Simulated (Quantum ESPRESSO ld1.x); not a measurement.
Results of a calculation; reference values are marked as such.
Input file for ld1.x (Quantum ESPRESSO 7.5):

```
 &input
    atom='Cm',
    iswitch=1,
    rel=0,
    dft='PW91',
    config='[Rn] 5f7 7s2',
    verbosity='high',
    prefix='ld1',
    max_out_wfc=37,
    file_charge='ld1.rho',
 /
```

Command: `OMP_NUM_THREADS=1 ld1.x < ld1.in > ld1.out`

It prints:

```
     Program LD1 v.7.5 starts

     --------------------------- All-electron run ----------------------------

     atomic number is 96.00
     dft =PW91   lsd =0 sic =0 latt =0  beta=0.20 tr2=1.0E-14
     Exchange-correlation= PW91
                           (   1   4   2   2   0   0   0)
     mesh =2023 r(mesh) = 100.65027 a.u. xmin = -7.00 dx = 0.00800
     1 Ry =  13.60569312 eV

     n l     nl                  e(Ry)          e(Ha)          e(eV)
     1 0     1S 1( 2.00)   -8067.479683577   -4033.739841789-109763.6528507
     2 0     2S 1( 2.00)   -1412.036836966    -706.018418483 -19211.7398821
     2 1     2P 1( 6.00)   -1368.243121539    -684.121560770 -18615.8960293
     3 0     3S 1( 2.00)    -361.369294596    -180.684647298  -4916.6797263
     3 1     3P 1( 6.00)    -339.736536412    -169.868268206  -4622.3510571
     4 0     4S 1( 2.00)     -93.715967538     -46.857983769  -1275.0706950
     4 1     4P 1( 6.00)     -83.574981480     -41.787490740  -1137.0955508
     3 2     3D 1(10.00)    -299.296030869    -149.648015434  -4072.1299489
     5 0     5S 1( 2.00)     -21.081943237     -10.540971619   -286.8344501
     5 1     5P 1( 6.00)     -17.043685526      -8.521842763   -231.8911549
     4 2     4D 1(10.00)     -64.619482889     -32.309741444   -879.1928540
     6 0     6S 1( 2.00)      -3.515184840      -1.757592420    -47.8265262
     5 2     5D 1(10.00)      -9.923250302      -4.961625151   -135.0126984
     4 3     4F 1(14.00)     -38.232969632     -19.116484816   -520.1860520
     6 1     6P 1( 6.00)      -2.380364352      -1.190182176    -32.3865069
     5 3     5F 1( 7.00)      -1.707264036      -0.853632018    -23.2285106
     7 0     7S 1( 2.00)      -0.675875891      -0.337937945     -9.1957600

     final scf error:  6.5E-15 reached in  32 iterations

     Etot =  -56797.623195 Ry,  -28398.811598 Ha, -772771.031309 eV

     Ekin =   56786.432528 Ry,   28393.216264 Ha,  772618.774529 eV
     Encl = -134664.955087 Ry,  -67332.477543 Ha,-1832210.053331 eV
     Eh   =   22017.951789 Ry,   11008.975894 Ha,  299569.495236 eV
     Exc  =    -937.052426 Ry,    -468.526213 Ha,  -12749.247743 eV

     normalization and overlap integrals

     s(1S/1S) =  1.000000  <r> =   0.0157  <r2> =    0.0003  r(max) =   0.0104
     s(1S/2S) = -0.000000
     s(1S/3S) =  0.000000
     s(1S/4S) = -0.000000
     s(1S/5S) = -0.000000
     s(1S/6S) = -0.000000
     s(1S/7S) = -0.000000
     s(2S/2S) =  1.000000  <r> =   0.0658  <r2> =    0.0051  r(max) =   0.0563
     s(2S/3S) = -0.000000
     s(2S/4S) = -0.000000
     s(2S/5S) = -0.000000
     s(2S/6S) =  0.000000
     s(2S/7S) =  0.000000
     s(2P/2P) =  1.000000  <r> =   0.0555  <r2> =    0.0037  r(max) =   0.0436
     s(2P/3P) = -0.000000
     s(2P/4P) =  0.000000
     s(2P/5P) = -0.000000
     s(2P/6P) = -0.000000
     s(3S/3S) =  1.000000  <r> =   0.1633  <r2> =    0.0303  r(max) =   0.1519
     s(3S/4S) = -0.000000
     s(3S/5S) =  0.000000
     s(3S/6S) =  0.000000
     s(3S/7S) =  0.000000
     s(3P/3P) =  1.000000  <r> =   0.1547  <r2> =    0.0276  r(max) =   0.1425
     s(3P/4P) =  0.000000
     s(3P/5P) =  0.000000
     s(3P/6P) =  0.000000
     s(4S/4S) =  1.000000  <r> =   0.3458  <r2> =    0.1343  r(max) =   0.3301
     s(4S/5S) =  0.000000
     s(4S/6S) =  0.000000
     s(4S/7S) =  0.000000
     s(4P/4P) =  1.000000  <r> =   0.3444  <r2> =    0.1342  r(max) =   0.3275
     s(4P/5P) =  0.000000
     s(4P/6P) = -0.000000
     s(3D/3D) =  1.000000  <r> =   0.1338  <r2> =    0.0208  r(max) =   0.1112
     s(3D/4D) =  0.000000
     s(3D/5D) = -0.000000
     s(5S/5S) =  1.000000  <r> =   0.7049  <r2> =    0.5544  r(max) =   0.6728
     s(5S/6S) =  0.000000
     s(5S/7S) =  0.000000
     s(5P/5P) =  1.000000  <r> =   0.7319  <r2> =    0.6004  r(max) =   0.6891
     s(5P/6P) =  0.000000
     s(4D/4D) =  1.000000  <r> =   0.3389  <r2> =    0.1317  r(max) =   0.3146
     s(4D/5D) = -0.000000
     s(6S/6S) =  1.000000  <r> =   1.5722  <r2> =    2.7569  r(max) =   1.4386
     s(6S/7S) =  0.000000
     s(5D/5D) =  1.000000  <r> =   0.8048  <r2> =    0.7342  r(max) =   0.7347
     s(4F/4F) =  1.000000  <r> =   0.3225  <r2> =    0.1208  r(max) =   0.2639
     s(4F/5F) = -0.000000
     s(6P/6P) =  1.000000  <r> =   1.7590  <r2> =    3.4735  r(max) =   1.5709
     s(5F/5F) =  1.000000  <r> =   1.1124  <r2> =    1.4833  r(max) =   0.8760
     s(7S/7S) =  1.000000  <r> =   3.9752  <r2> =   17.6056  r(max) =   3.5810

     ------------------------ End of All-electron run ------------------------
```

Run on one thread of a shared host, so times are rough (Intel(R) Xeon(R) Processor @ 2.60GHz): 0.37 s of CPU time, 1 s wall, 32 iterations on 2023 mesh points.
